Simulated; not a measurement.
Results of a calculation; reference values are marked as such.
Valence configurations of Es+ (all share [Rn]). Level of theory: scalar-relativistic Kohn-Sham, BLYP, spin-polarised, spherical densities, point nucleus; open shells are filled with parallel spins first (spin-orbit coupling, left out, can overturn this in heavy ions) (a radial shooting solver on a logarithmic mesh with Libxc functionals). Energies are relative to 5f11 7s1; eigenvalues in eV for spin up.

| valence | E (eV) | moment (Bohr magnetons) | e(5f) | e(6d) | e(7p) | e(7s) |
|---|---|---|---|---|---|---|
| 5f11 7s1 | 0.000 | 4 | -11.785 | - | - | -9.815 |
| 5f10.5 7s1.5 | 0.920 | 4 | -14.690 | - | - | -10.404 |
| 5f10.5 7s1 7p0.5 | 3.030 | 5 | -15.507 | - | -6.164 | -11.095 |
| 5f10 6d1 7s1 | 4.688 | 6 | -16.373 | -8.055 | - | -10.759 |
| 5f11 6d1 | 3.233 | 4 | -10.886 | -6.091 | - | - |
| 5f9 7s1 7p2 | 20.301 | 8 | -27.307 | - | -8.305 | -14.588 |
| 5f10.5 6d1 7p0.5 | 5.876 | 5 | -14.369 | -7.646 | -5.857 | - |
| 5f10 7s2 | 2.783 | 4 | -17.755 | - | - | -10.976 |
| 5f9 6d2 7s1 | 11.835 | 8 | -21.035 | -9.367 | - | -11.498 |
| 5f11.5 7s0.5 | 0.234 | 3 | -9.131 | - | - | -9.024 |

NIST lists [Rn] 5f11 7s1 as the ground configuration; this level of theory agrees among the configurations tried. The energies are those of spherical high-spin densities, not of single terms.

Time and hardware: 10 timed runs behind this took 0.49 to 0.83 s of wall time each (median 0.54 s), on one thread (processor not recorded).
